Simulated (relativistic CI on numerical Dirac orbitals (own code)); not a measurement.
## Energy levels of Mt³⁵⁺

Method of calculation: Dirac-Coulomb-Breit CI, orbitals from a KLI potential per configuration, QED by a radiative potential, unscaled Slater integrals (own radial code, finite nucleus).

CI space (outside the closed core [Kr] 4d10 4f14): 5s2.5p6.5d6, 5s2.5p6.5d5.5f, 5s2.5p5.5d7, 5s2.5p4.5d8, 5s2.5p6.5d5.5g, 5s2.5p6.5d5.6s, 5s.5p6.5d7, 5s2.5p6.5d4.5f.6s, 5s2.5p6.5d5.6p, 5s2.5p6.5d4.6s2, 5p6.5d8, 5s2.5p6.5d5.6d, 5s2.5p6.5d5.7s, 5s.5p6.5d6.6s, 5s.5p6.5d5.6s2, 5p6.5d7.6s. Levels of other configurations are missing.

The lowest level is 5s2.5p6.5d6 3F_4, with 42 % of that term; Hund's rules for 5s2.5p6.5d6 give 5D with J = 4, of which the calculation keeps J, while another term leads.

| No. | Configuration | Term | J | E (cm⁻¹) | % | Lifetime (s) | jj configuration (%) |
| --- | --- | --- | --- | --- | --- | --- | --- |
| 1 | 5s2.5p6.5d6 | 3F | 4 | 0 | 42 |  | 5d5/2^2 (99) |
| 2 | 5s2.5p6.5d6 | 3P | 2 | 17488 | 37 | 2.50e+02 | 5d5/2^2 (98) |
| 3 | 5s2.5p6.5d6 | 3P | 0 | 63991 | 57 | 4.93e-01 | 5d5/2^2 (97) |
| 4 | 5s2.5p6.5d6 | 5D | 3 | 241871 | 57 | 2.78e-06 | 5d3/2^3 5d5/2^3 (99) |
| 5 | 5s2.5p6.5d6 | 5D | 4 | 245903 | 46 | 3.13e-06 | 5d3/2^3 5d5/2^3 (99) |
| 6 | 5s2.5p6.5d6 | 5D | 1 | 252722 | 43 | 2.43e-06 | 5d3/2^3 5d5/2^3 (99) |
| 7 | 5s2.5p6.5d6 | 3G | 5 | 269262 | 62 | 1.38e-05 | 5d3/2^3 5d5/2^3 (100) |
| 8 | 5s2.5p6.5d6 | 3H | 6 | 272518 | 64 | 9.42e-03 | 5d3/2^3 5d5/2^3 (100) |
| 9 | 5s2.5p6.5d6 | 3F | 2 | 282452 | 47 | 4.77e-06 | 5d3/2^3 5d5/2^3 (98) |
| 10 | 5s2.5p6.5d6 | 3D | 3 | 287481 | 34 | 7.73e-06 | 5d3/2^3 5d5/2^3 (99) |
| 11 | 5s2.5p6.5d6 | 3P | 0 | 305678 | 59 | 1.48e-04 | 5d3/2^3 5d5/2^3 (96) |
| 12 | 5s2.5p6.5d6 | 3P | 1 | 319405 | 71 | 6.31e-06 | 5d3/2^3 5d5/2^3 (99) |
| 13 | 5s2.5p6.5d6 | 3D | 2 | 323606 | 27 | 3.27e-05 | 5d3/2^3 5d5/2^3 (96) |
| 14 | 5s2.5p6.5d6 | 1G | 4 | 323970 | 47 | 1.44e-04 | 5d3/2^3 5d5/2^3 (98) |
| 15 | 5s2.5p6.5d6 | 3F | 3 | 325971 | 57 | 1.25e-05 | 5d3/2^3 5d5/2^3 (100) |
| 16 | 5s2.5p6.5d6 | 5D | 2 | 498479 | 65 | 1.34e-06 | 5d3/2^2 5d5/2^4 (99) |
| 17 | 5s2.5p6.5d6 | 5D | 0 | 504182 | 66 | 1.20e-06 | 5d3/2^2 5d5/2^4 (99) |
| 18 | 5s2.5p6.5d6 | 3H | 4 | 517161 | 42 | 1.70e-06 | 5d3/2^2 5d5/2^4 (99) |
| 19 | 5s2.5p6.5d6 | 5D | 3 | 521755 | 34 | 1.79e-06 | 5d3/2^2 5d5/2^4 (98) |
| 20 | 5s2.5p6.5d6 | 3H | 5 | 530488 | 62 | 2.91e-06 | 5d3/2^2 5d5/2^4 (100) |
| 21 | 5s2.5p6.5d6 | 1I | 6 | 542418 | 64 | 4.95e-06 | 5d3/2^2 5d5/2^4 (100) |
| 22 | 5s2.5p6.5d6 | 3F | 3 | 543906 | 44 | 2.61e-06 | 5d3/2^2 5d5/2^4 (99) |
| 23 | 5s2.5p6.5d6 | 3D | 1 | 544680 | 51 | 2.11e-06 | 5d3/2^2 5d5/2^4 (98) |
| 24 | 5s2.5p6.5d6 | 1G | 4 | 555864 | 48 | 3.51e-06 | 5d3/2^2 5d5/2^4 (99) |
| 25 | 5s2.5p6.5d6 | 3F | 2 | 556547 | 35 | 3.07e-06 | 5d3/2^2 5d5/2^4 (98) |
| 26 | 5s2.5p6.5d6 | 3F | 2 | 585044 | 64 | 1.97e-06 | 5d3/2^2 5d5/2^4 (99) |
| 27 | 5s2.5p6.5d6 | 3F | 4 | 599727 | 61 | 3.16e-06 | 5d3/2^2 5d5/2^4 (99) |
| 28 | 5s2.5p6.5d6 | 1D | 2 | 638166 | 74 | 3.58e-06 | 5d3/2^2 5d5/2^4 (98) |
| 29 | 5s2.5p6.5d6 | 1S | 0 | 681667 | 78 | 2.67e-06 | 5d3/2^2 5d5/2^4 (97) |
| 30 | 5s2.5p6.5d6 | 3P | 1 | 773709 | 58 | 8.49e-07 | 5d3/2 5d5/2^5 (99) |
| 31 | 5s2.5p6.5d6 | 1G | 4 | 809412 | 35 | 1.26e-06 | 5d3/2 5d5/2^5 (99) |
| 32 | 5s2.5p6.5d6 | 3P | 2 | 820408 | 28 | 1.29e-06 | 5d3/2 5d5/2^5 (98) |
| 33 | 5s2.5p6.5d6 | 3F | 3 | 826389 | 36 | 1.36e-06 | 5d3/2 5d5/2^5 (99) |
| 34 | 5s2.5p6.5d6 | 3P | 0 | 1066025 | 62 | 6.92e-07 | 5d5/2^6 (99) |
| 35 | 5s2.5p5.5d7 | 5G° | 6 | 1495385 | 60 | 8.22e-11 | 5p3/2^3 5d5/2^3 (95) |
| 36 | 5s2.5p5.5d7 | 3G° | 5 | 1510527 | 42 | 3.80e-11 | 5p3/2^3 5d5/2^3 (91) |
| 37 | 5s2.5p5.5d7 | 3D° | 3 | 1513851 | 44 | 4.82e-11 | 5p3/2^3 5d5/2^3 (85) |
| 38 | 5s2.5p5.5d7 | 3P° | 0 | 1516868 | 58 | 7.42e-11 | 5p3/2^3 5d5/2^3 (97) |
| 39 | 5s2.5p6.5d5.5f | 3G° | 4 | 1522143 | 14 | 9.96e-11 | 5d5/2 5f5/2 (72) |
| 40 | 5s2.5p6.5d5.5f | 3F° | 3 | 1534419 | 15 | 7.64e-11 | 5d5/2 5f5/2 (76) |
| 41 | 5s2.5p5.5d7 | 3P° | 2 | 1536278 | 24 | 2.00e-11 | 5p3/2^3 5d5/2^3 (67) |
| 42 | 5s2.5p6.5d5.5f | 5D° | 1 | 1550151 | 19 | 6.13e-11 | 5d5/2 5f5/2 (74) |
| 43 | 5s2.5p6.5d5.5f | 3F° | 2 | 1552167 | 24 | 1.36e-10 | 5d5/2 5f5/2 (77) |
| 44 | 5s2.5p5.5d7 | 3F° | 4 | 1557374 | 39 | 3.86e-11 | 5p3/2^3 5d5/2^3 (71) |
| 45 | 5s2.5p6.5d5.5f | 3H° | 5 | 1564542 | 18 | 1.84e-10 | 5d5/2 5f5/2 (90) |
| 46 | 5s2.5p6.5d5.5f | 3P° | 0 | 1571903 | 41 | 2.63e-09 | 5d5/2 5f5/2 (95) |
| 47 | 5s2.5p5.5d7 | 3P° | 2 | 1574434 | 32 | 4.04e-11 | 5p3/2^3 5d5/2^3 (90) |
| 48 | 5s2.5p5.5d7 | 3F° | 4 | 1587548 | 31 | 1.46e-11 | 5p3/2^3 5d5/2^3 (64) |
| 49 | 5s2.5p5.5d7 | 3D° | 3 | 1611320 | 44 | 8.25e-12 | 5p3/2^3 5d5/2^3 (87) |
| 50 | 5s2.5p5.5d7 | 3D° | 3 | 1618686 | 28 | 3.29e-12 | 5p3/2^3 5d5/2^3 (62) |
| 51 | 5s2.5p6.5d5.5f | 5G° | 6 | 1630141 | 28 | 4.57e-09 | 5d5/2 5f7/2 (94) |
| 52 | 5s2.5p5.5d7 | 1P° | 1 | 1639040 | 23 | 8.72e-12 | 5p3/2^3 5d5/2^3 (80) |
| 53 | 5s2.5p5.5d7 | 3P° | 1 | 1645635 | 18 | 3.65e-12 | 5p3/2^3 5d5/2^3 (46) |
| 54 | 5s2.5p6.5d5.5f | 3F° | 4 | 1645969 | 19 | 3.53e-12 | 5d5/2 5f7/2 (59) |
| 55 | 5s2.5p6.5d5.5f | 3D° | 2 | 1677924 | 19 | 3.15e-12 | 5d5/2 5f7/2 (61) |
| 56 | 5s2.5p6.5d5.5f | 3G° | 5 | 1678188 | 18 | 2.79e-12 | 5d5/2 5f7/2 (63) |
| 57 | 5s2.5p6.5d5.5f | 3G° | 3 | 1683711 | 19 | 3.18e-12 | 5d5/2 5f7/2 (69) |
| 58 | 5s2.5p6.5d5.5f | 3D° | 1 | 1729725 | 31 | 3.19e-12 | 5d5/2 5f7/2 (64) |
| 59 | 5s2.5p5.5d7 | 5G° | 5 | 1751410 | 57 | 5.13e-11 | 5p3/2^3 5d3/2^3 5d5/2^4 (94) |
| 60 | 5s2.5p6.5d5.5f | 5F° | 4 | 1756855 | 13 | 8.18e-11 | 5d3/2^3 5d5/2^2 5f5/2 (62) |
| 61 | 5s2.5p6.5d5.5f | 7F° | 3 | 1758571 | 17 | 1.01e-10 | 5d3/2^3 5d5/2^2 5f5/2 (71) |
| 62 | 5s2.5p5.5d7 | 3D° | 2 | 1760497 | 17 | 2.58e-11 | 5d3/2^3 5d5/2^2 5f5/2 (49) |
| 63 | 5s2.5p6.5d5.5f | 3P° | 0 | 1762847 | 27 | 7.80e-11 | 5d3/2^3 5d5/2^2 5f5/2 (71) |
| 64 | 5s2.5p5.5d7 | 3H° | 6 | 1766035 | 44 | 6.94e-11 | 5p3/2^3 5d3/2^3 5d5/2^4 (89) |
| 65 | 5s2.5p5.5d7 | 5F° | 4 | 1769291 | 21 | 4.71e-11 | 5p3/2^3 5d3/2^3 5d5/2^4 (82) |
| 66 | 5s2.5p6.5d5.5f | 7F° | 1 | 1772378 | 20 | 3.64e-11 | 5d3/2^3 5d5/2^2 5f5/2 (62) |
| 67 | 5s2.5p5.5d7 | 3D° | 3 | 1774921 | 19 | 3.26e-11 | 5p3/2^3 5d3/2^3 5d5/2^4 (73) |
| 68 | 5s2.5p5.5d7 | 3D° | 2 | 1775930 | 21 | 4.12e-11 | 5p3/2^3 5d3/2^3 5d5/2^4 (63) |
| 69 | 5s2.5p6.5d5.5f | 3H° | 5 | 1776778 | 18 | 1.02e-10 | 5d3/2^3 5d5/2^2 5f5/2 (69) |
| 70 | 5s2.5p5.5d7 | 3P° | 1 | 1781363 | 32 | 2.81e-11 | 5p3/2^3 5d3/2^3 5d5/2^4 (60) |

Energies count from the lowest computed level; ° marks odd parity; lifetimes are radiative, by E1, M1, E2, M2 decay to levels of this space only. Filled j subshells are mostly left out of the jj labels.

The mean weight of the leading LS term, summed over parents, in these 70 levels is 40 %, and that of the leading jj configuration (from the same eigenvectors) 86 %, so jj coupling describes them better and the LS labels are nominal.

At this charge energies of transitions that change n are usually good to better than 1 %, and those within a shell (Δn = 0) to a few per cent. Terms inside the open d or f shell come out 10 to 20 % too wide with unscaled integrals.

LS names give the leading component of a level, which can be under half, so a name can repeat, a term be missing and a line seem to break the LS rules.

Timing: the run behind this took 2.7 s (wall time) on one thread (processor not recorded).
